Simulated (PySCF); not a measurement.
These 3 structures share the formula C3H11B2N. Method: PBE0-D3(BJ)/def2-SVP geometry optimisation, gas phase (PySCF 2.14.0). One conformer each; no zero-point energy, no entropy. No frequencies were run at this level. Point groups hold within 0.08 Å.

Question: Rank from lowest to highest electronic energy at this level (kJ/mol).
A. `[BH2:1][CH2:2][BH:3][N:4]([CH3:5])[CH3:6]` with H–B1–C2–B3 -81° and 94°, B1–C2–B3–N4 -83°
B. `[BH2:1][N:2]([BH2:3])[CH:4]([CH3:5])[CH3:6]` with B1–N2–C4–C5 118°
C. `[CH3:1][BH:2][NH:3][B:4]([CH3:5])[CH3:6]` with C1–B2–N3–B4 -179°

Answer: C (0.0), B (165.7), A (232.3).

As drawn, the lowest has an N–H bond, which the highest lacks.

```csv
SMILES,E (Eh),E rel (kJ/mol),dipole (D),point group,"A, B, C (MHz)"
CBNB(C)C,-225.05540,0.0,1.02,near Cs,"6608, 1728, 1405"
BN(B)C(C)C,-224.99229,165.7,1.76,Cs,"4728, 2622, 2588"
BCBN(C)C,-224.96692,232.3,2.32,C1,"6257, 2187, 1912"
```

How do the relative energies change in single points at PBE0/pcSseg-1 (no added dispersion term) on the same geometries?

| SMILES | PBE0-D3(BJ)/def2-SVP (kJ/mol) | PBE0/pcSseg-1 (kJ/mol) | shift |
| --- | --- | --- | --- |
| CBNB(C)C | 0.0 | 0.0 | 0.0 |
| BN(B)C(C)C | 165.7 | 166.9 | +1.2 |
| BCBN(C)C | 232.3 | 234.3 | +2.0 |

Each column counts from its own lowest isomer. The order is unchanged; the largest shift is 2.0 kJ/mol.

Wall-clock times with 17 atoms in the input: PBE0/pcSseg-1 NMR shielding (3 runs), 14 to 15 s each; PBE0-D3(BJ)/def2-SVP geometry optimisation (3 runs), 33 to 55 s each. They ran on one thread of Arm Neoverse V1 or Arm Neoverse V2. This isn't a like-for-like benchmark. The hosts were shared with other jobs.
